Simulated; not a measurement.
Reactions of `FC(F)(F)COBCl`.

Isolated molecules relaxed with PBE0-D4/def2-TZVP; ΔE leaves out vibrations. CCSD(T)/CBS is the MP2 limit (def2-TZVPP, def2-QZVPP) plus CCSD(T) − MP2 in def2-TZVPP, frozen cores. This one scheme is used for every species. Functionals use def2-TZVPP. Triplets are unrestricted, without spin–orbit coupling. def2 core potentials past Kr. For Hf, Se outer-core shells are correlated without core-valence functions, which leaves a few kJ/mol of doubt a bond. Scalar relativity is left out up to krypton. One conformer a species, not always the lowest.

```json
{"reaction": "`FC(F)(F)COBCl` + `C=CS` → `C=CSC(F)(F)F` + `COBCl`", "PBE-D4 (eV)": "0.26", "B2PLYP (eV)": "0.36", "MP2/CBS(def2) (eV)": "0.35"}
{"reaction": "`FC(F)(F)COBCl` + NH₃ → `NBCl` + `OCC(F)(F)F`", "PBE-D4 (eV)": "-0.06", "B2PLYP (eV)": "-0.03", "MP2/CBS(def2) (eV)": "-0.02"}
{"reaction": "`FC(F)(F)COBCl` + `CCO` → `CCOBCl` + `OCC(F)(F)F`", "PBE-D4 (eV)": "-0.15", "B2PLYP (eV)": "-0.15", "MP2/CBS(def2) (eV)": "-0.15"}
{"reaction": "`FC(F)(F)COBCl` + `C[SeH]` → `C[Se]BCl` + `OCC(F)(F)F`", "PBE-D4 (eV)": "0.45", "B2PLYP (eV)": "0.58", "MP2/CBS(def2) (eV)": "0.45"}
{"reaction": "`FC(F)(F)COBCl` + CH₃NH₂ → `CNCC(F)(F)F` + `OBCl`", "PBE-D4 (eV)": "-0.40", "B2PLYP (eV)": "-0.38", "MP2/CBS(def2) (eV)": "-0.45"}
{"reaction": "`FC(F)(F)COBCl` + `[OH][Hf]([F])([F])[F]` → `FC(F)(F)C[O][Hf]([F])([F])[F]` + `OBCl`", "PBE-D4 (eV)": "-0.16", "B2PLYP (eV)": "-0.15", "MP2/CBS(def2) (eV)": "-0.12"}
{"reaction": "`FC(F)(F)COBCl` + H₂S → `SCOBCl` + `FC(F)F`", "PBE-D4 (eV)": "0.16", "B2PLYP (eV)": "0.19", "MP2/CBS(def2) (eV)": "0.18"}
{"reaction": "`FC(F)(F)COBCl` + `OBCl` → `FC(F)(F)OBCl` + `COBCl`", "PBE-D4 (eV)": "0.30", "B2PLYP (eV)": "0.27", "MP2/CBS(def2) (eV)": "0.35"}
{"reaction": "`FC(F)(F)COBCl` + H₂ → `BCl` + `OCC(F)(F)F`", "PBE-D4 (eV)": "1.24", "B2PLYP (eV)": "1.20", "MP2/CBS(def2) (eV)": "1.26"}
{"reaction": "`FC(F)(F)COBCl` → `FC(F)(F)OBCl` + `[CH2]` (triplet)", "PBE-D4 (eV)": "4.33", "B2PLYP (eV)": "4.16", "MP2/CBS(def2) (eV)": "4.37"}
```

(1) Give the CCSD(T)/CBS values in the same order. (An estimate is asked.)

Largest T1 diagnostic: 0.016, for `[OH][Hf]([F])([F])[F]`.

Answers

(1) The program gave: 0.38, -0.01, -0.15, 0.51, -0.41, -0.12, 0.24, 0.32, 1.21, 4.26 eV.

Wall times of runs on species here (2 to 13 atoms): PBE-D4/def2-TZVPP single point (23 runs), 0.1 to 9.6 s each on 2 to 4 threads, plus one NVIDIA H100 GPU for 3 of the runs; CCSD(T)/def2-QZVPP single point (8 runs), 0.15 s to 5.6 min each on 2 to 4 threads; PBE0-D4/def2-TZVP relaxation (23 runs), 0.15 to 76 s each on 2 to 4 threads, plus one NVIDIA H100 GPU for 5 of the runs; PBE0-D4/def2-TZVP vibrational analysis (19 runs), 0.15 s to 2.6 min each on 2 to 4 threads, plus one NVIDIA H100 GPU for 2 of the runs. They ran on various AMD EPYC, Arm Neoverse and Intel Xeon processors (where recorded). Some hosts and some GPUs were shared, so the times are rough. The program was a development build.
